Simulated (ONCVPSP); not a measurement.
Hardness and transferability of assorted potentials

Generated with ld1.x 7.5 (TM, RRKJ, ultrasoft, PAW), atompaw 4.2 or ONCVPSP 4.0.1. The cutoff is in Ry: for ld1.x and atompaw files where the sum of valence levels is converged to 10 mRy in a Bessel basis, for ONCV files where the hardest occupied wave has 1 mHa per electron of residual kinetic energy. The error is the largest all-electron minus pseudo excitation energy over each file’s own four to seven test configurations (ionisations up to +4, promotions, holes and added fractions of an electron), all of which were solved. The labels leave out finer settings (local radius, basis sizes, second energies), which also bear on the numbers. Spin-polarised tests are not counted. The rows are a selection from randomly drawn settings: files with unsolved tests, undetermined cutoffs or missed reference levels are left out.

A true bound ghost makes a file unfit for plane-wave use even where its test errors are small: the radial tests pick states by their node count and pass the ghost by.

```tsv
element	potential	cutoff (Ry)	largest error (meV)	bound ghosts
Mg	ONCV, PW91, scalar-relativistic, rc 1.05/0.80/0.80 (spd), local d, core correction no, reference 2s2 2p6 3s2, qcut 9.1/16.7/14.2, projectors 2/3/0	216	-149	none
Ar	ONCV, PBEsol, scalar-relativistic, rc 0.75/0.70 (sp), local smoothed, core correction yes, reference 2s2 2p6 3s2 3p6, qcut 12.7/19.4, projectors 2/2	312	+13	none
Se	ONCV, LDA (Perdew-Wang 92), scalar-relativistic, rc 1.00/1.05/1.00 (spd), local d, core correction no, reference 3s2 3p6 3d10 4s2 4p4, qcut 14.6/17.3/17.9, projectors 2/2/0	238	-18	s
Sb	ONCV, LDA (Perdew-Wang 92), scalar-relativistic, rc 1.85/2.50/1.00 (spd), local smoothed, core correction yes, reference 4d10 5s2 5p2, qcut 3.1/3.8/8.5, projectors 3/3/2	211	-27	s
Gd	ONCV, BLYP, scalar-relativistic, rc 1.95/1.80/0.90/1.05 (spdf), local smoothed, core correction yes, reference 4d10 4f7 5s2 5p6 5d1 6s1, qcut 6.4/3.9/20.5/13.6, projectors 2/3/2/2	241	-50	s
At	ONCV, LDA (Perdew-Wang 92), scalar-relativistic, rc 1.10/1.55/1.05/1.55 (spdf), local d, core correction yes, reference 5s2 5p6 5d10 6s2 6p4.75, qcut 8.7/10.2/8.9/7.1, projectors 2/2/0/1	113	-14	none
```

(1) Fill in the row for Fr: ONCV, PBE, fully relativistic, rc 2.55/4.00/3.15 (spd), local smoothed, core correction yes, reference 6s2 6p6 7p1, qcut 3.7/3.2/3.6, projectors 2/2/2.

(2) Fill in the row for Lr: ONCV, PBEsol, scalar-relativistic, rc 2.80/4.00/4.30/1.30 (spdf), local smoothed, core correction yes, reference 5f14 7s1.5 7p1.5, qcut 2/2.4/2.5/11.5, projectors 2/3/2/1.

## Answers

(1) cutoff 12 Ry, largest error -19 meV, bound ghosts: none.

(2) cutoff 117 Ry, largest error -152 meV, bound ghosts: s, p, d.

Run times: 8 timed runs behind this needed 2.1 to 11 s of wall time each (median 4.3 s), on one thread (processor not recorded).
